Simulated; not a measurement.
Reaction (ligand exchange at a B–C bond): `BC(F)CC` + `O[SiH3]` → `BO[SiH3]` + `CCCF`

Isolated molecules relaxed with PBE0-D4/def2-TZVP; ΔE leaves out vibrations. CCSD(T)/CBS is the MP2 limit (def2-TZVPP, def2-QZVPP) plus CCSD(T) − MP2 in def2-TZVPP, frozen cores. Functionals use def2-TZVPP. B3LYP here is the variant with VWN-RPA as its local correlation; programs differ in this. One conformer a species, not always the lowest.

```json
{"level": "B3LYP-D4", "ΔE (kJ/mol)": "-152.7", "difference from CCSD(T)/CBS": "-3.6"}
{"level": "ωB97X-V", "ΔE (kJ/mol)": "-148.1", "difference from CCSD(T)/CBS": "1.0"}
{"level": "B2PLYP", "ΔE (kJ/mol)": "-155.0", "difference from CCSD(T)/CBS": "-5.9"}
{"level": "PBE", "ΔE (kJ/mol)": "-145.1", "difference from CCSD(T)/CBS": "4.0"}
{"level": "PBE0", "ΔE (kJ/mol)": "-146.7", "difference from CCSD(T)/CBS": "2.4"}
{"level": "HF/def2-TZVPP", "ΔE (kJ/mol)": "-162.5", "difference from CCSD(T)/CBS": "-13.4"}
{"level": "MP2/def2-TZVPP", "ΔE (kJ/mol)": "-152.8", "difference from CCSD(T)/CBS": "-3.7"}
{"level": "HF/def2-QZVPP", "ΔE (kJ/mol)": "-163.4", "difference from CCSD(T)/CBS": "-14.3"}
{"level": "HF/CBS(def2)", "ΔE (kJ/mol)": "-163.6", "difference from CCSD(T)/CBS": "-14.5"}
{"level": "MP2/CBS(def2)", "ΔE (kJ/mol)": "-150.1", "difference from CCSD(T)/CBS": "-1.0"}
{"level": "CCSD(T)/CBS", "ΔE (kJ/mol)": "-149.1", "difference from CCSD(T)/CBS": "0"}
```

Largest T1 diagnostic among the species: 0.013.

In def2-TZVPP, CCSD(T) changes the Hartree–Fock value by +10.7 kJ/mol (the triples alone add +0.6 kJ/mol) and MP2 changes it by +9.7 kJ/mol.

CCSD(T)/CBS has its own doubt, a few kJ/mol and more with outer-core shells, so smaller differences from it don't rank the levels.

Wall-clock times of runs on species here (6 to 13 atoms): PBE0-D4/def2-TZVPP single point (4 runs), 1 to 2.8 s each; wB97X-V/def2-TZVPP single point (4 runs), 2.8 to 7.5 s each; PBE0-D4/def2-TZVP relaxation (4 runs), 6 to 44 s each; PBE0-D4/def2-TZVP vibrational analysis (3 runs), 22 to 71 s each. They ran on 2 to 4 threads of various Arm Neoverse and Intel Xeon processors (where recorded). Some hosts were shared, so the times are rough. The program was a development build.
